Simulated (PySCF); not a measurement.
A series of related molecules.

All values: PBE0/def2-SVPD (PySCF) at GFN2-xTB geometries, gas phase, one conformer each. Core orbitals are frozen in the response; Δα² is half the sum of the squared differences of the principal polarisabilities.

Task: Rank by polarisability anisotropy Δα, lowest first.
A. `[CH3:1][CH2:2][C@:3]([SiH3:4])([C:5]#[N:6])[CH:7]=[O:8]` with C1–C2–C3–Si4 177°, C2–C3–C7–O8 -27°
B. `[N:1]#[C:2][C@@:3]([SiH3:4])([CH:5]=[O:6])[O:7][SiH3:8]` with C2–C3–C5–O6 140°, C2–C3–O7–Si8 -128°
C. `[CH3:1][C:2]#[C:3][C@@:4]([SiH3:5])([C:6]#[N:7])[CH:8]=[O:9]` with C3–C4–C8–O9 -169°
D. `[CH3:1][O:2][C@:3]([SiH3:4])([C:5]#[N:6])[CH:7]=[O:8]` with C1–O2–C3–Si4 167°, O2–C3–C7–O8 174°
E. `[N:1]#[C:2][C@@H:3]([SiH3:4])[CH:5]=[O:6]` with C2–C3–C5–O6 153°

Result: D (0.89 Å³), A (2.00 Å³), B (2.91 Å³), E (3.22 Å³), C (5.61 Å³).

Task: Rank by HOMO–LUMO gap, highest first.
A. `N#C[C@@]([SiH3])(C=O)O[SiH3]`
B. `[H]/N=C\[C@]([SiH3])(C#N)C=O`
C. `C([C@](C#N)([SiH3])CC)=O`
D. `N#C[C@@]([SiH3])(C=O)C(N)=O`

Result: C (6.45 eV), D (6.33 eV), A (6.15 eV), B (5.85 eV).

All values together:

| SMILES | change | formula | μ (D) | HOMO (eV) | LUMO (eV) | α (Å³) | Δα (Å³) | electrons | α per electron (Å³) |
| --- | --- | --- | --- | --- | --- | --- | --- | --- | --- |
| N#C[C@@H]([SiH3])C=O | parent | C3H5NOSi | 2.79 | -8.24 | -1.69 | 10.13 | 3.22 | 52 | 0.195 |
| N#C[C@@]([SiH3])(C=O)C(N)=O | H on C replaced by CONH2 | C4H6N2O2Si | 2.13 | -8.21 | -1.88 | 13.24 | 2.03 | 74 | 0.179 |
| N#C[C@@]([SiH3])(C=O)O[SiH3] | H on C replaced by OSiH3 | C3H7NO2Si2 | 3.20 | -8.23 | -2.08 | 14.35 | 2.91 | 76 | 0.189 |
| N#CC[C@@]([SiH3])(C#N)C=O | H on C replaced by CH2CN | C5H6N2OSi | 3.56 | -8.61 | -2.10 | 13.59 | 2.11 | 72 | 0.189 |
| CC#C[C@@]([SiH3])(C#N)C=O | H on C replaced by propynyl | C6H7NOSi | 5.79 | -7.77 | -1.68 | 15.28 | 5.61 | 72 | 0.212 |
| CC[C@]([SiH3])(C#N)C=O | H on C replaced by C2H5 | C5H9NOSi | 2.68 | -8.05 | -1.59 | 13.50 | 2.00 | 68 | 0.199 |
| N#C[C@]([SiH3])(C=O)OC=O | H on C replaced by OCHO | C4H5NO3Si | 2.13 | -8.44 | -1.87 | 12.62 | 2.86 | 74 | 0.170 |
| N#C[C@]([SiH3])(C=O)C[SiH3] | H on C replaced by CH2SiH3 | C4H9NOSi2 | 2.96 | -8.06 | -1.68 | 15.68 | 2.88 | 76 | 0.206 |
| CO[C@]([SiH3])(C#N)C=O | H on C replaced by OCH3 | C4H7NO2Si | 4.27 | -7.98 | -1.74 | 12.55 | 0.89 | 68 | 0.185 |
| [H]/N=C\[C@]([SiH3])(C#N)C=O | H on C replaced by CH=NH | C4H6N2OSi | 2.62 | -7.88 | -2.02 | 12.67 | 3.31 | 66 | 0.192 |

Conformers: `[N:1]#[C:2][C@@H:3]([SiH3:4])[CH:5]=[O:6]` with C2–C3–C5–O6 153°; `[N:1]#[C:2][C@@:3]([SiH3:4])([CH:5]=[O:6])[C:7]([NH2:8])=[O:9]` with C2–C3–C5–O6 134°, C2–C3–C7–N8 -76°, C3–C7–N8–H -10° and -175°; `[N:1]#[C:2][C@@:3]([SiH3:4])([CH:5]=[O:6])[O:7][SiH3:8]` with C2–C3–C5–O6 140°, C2–C3–O7–Si8 -128°; `[N:1]#[C:2][CH2:3][C@@:4]([SiH3:5])([C:6]#[N:7])[CH:8]=[O:9]` with C2–C3–C4–Si5 -54°, C3–C4–C8–O9 22°; `[CH3:1][C:2]#[C:3][C@@:4]([SiH3:5])([C:6]#[N:7])[CH:8]=[O:9]` with C3–C4–C8–O9 -169°; `[CH3:1][CH2:2][C@:3]([SiH3:4])([C:5]#[N:6])[CH:7]=[O:8]` with C1–C2–C3–Si4 177°, C2–C3–C7–O8 -27°; `[N:1]#[C:2][C@:3]([SiH3:4])([CH:5]=[O:6])[O:7][CH:8]=[O:9]` with C2–C3–C5–O6 -144°, C2–C3–O7–C8 -147°, C3–O7–C8–O9 10°; `[N:1]#[C:2][C@:3]([SiH3:4])([CH:5]=[O:6])[CH2:7][SiH3:8]` with C2–C3–C5–O6 -149°, C2–C3–C7–Si8 60°; `[CH3:1][O:2][C@:3]([SiH3:4])([C:5]#[N:6])[CH:7]=[O:8]` with C1–O2–C3–Si4 167°, O2–C3–C7–O8 174°; `[H]/[N:6]=[CH:5]\[C@@:3]([C:2]#[N:1])([SiH3:4])[CH:7]=[O:8]` with C2–C3–C5–N6 157°, C2–C3–C7–O8 -174°.

Task: Give the shifts from the parent, `N#C[C@@H]([SiH3])C=O`.

Result: 
```tsv
SMILES	change in μ (D)	change in HOMO (eV)	change in LUMO (eV)	change in mean α (Å³)
N#C[C@@]([SiH3])(C=O)C(N)=O	-0.66	+0.03	-0.19	+3.11
N#C[C@@]([SiH3])(C=O)O[SiH3]	+0.41	+0.01	-0.39	+4.22
N#CC[C@@]([SiH3])(C#N)C=O	+0.77	-0.37	-0.41	+3.46
CC#C[C@@]([SiH3])(C#N)C=O	+3.00	+0.47	+0.01	+5.15
CC[C@]([SiH3])(C#N)C=O	-0.11	+0.19	+0.10	+3.37
N#C[C@]([SiH3])(C=O)OC=O	-0.66	-0.20	-0.18	+2.49
N#C[C@]([SiH3])(C=O)C[SiH3]	+0.17	+0.18	+0.01	+5.55
CO[C@]([SiH3])(C#N)C=O	+1.48	+0.26	-0.05	+2.42
[H]/N=C\[C@]([SiH3])(C#N)C=O	-0.17	+0.36	-0.33	+2.54
```

Task: How closely does the mean polarisability follow the number of electrons in this set?

Result: The correlation coefficient is 0.82; α per electron runs from 0.170 to 0.212 Å³.

Run times: 10 timed runs behind this (TDDFT PBE0/def2-SVPD; inputs of 11 to 17 atoms) took 17 s to 1.9 min of wall time each (median 88 s), on one thread of Arm Neoverse N1 or Arm Neoverse V1. The hosts were shared with other jobs, which can slow a run.
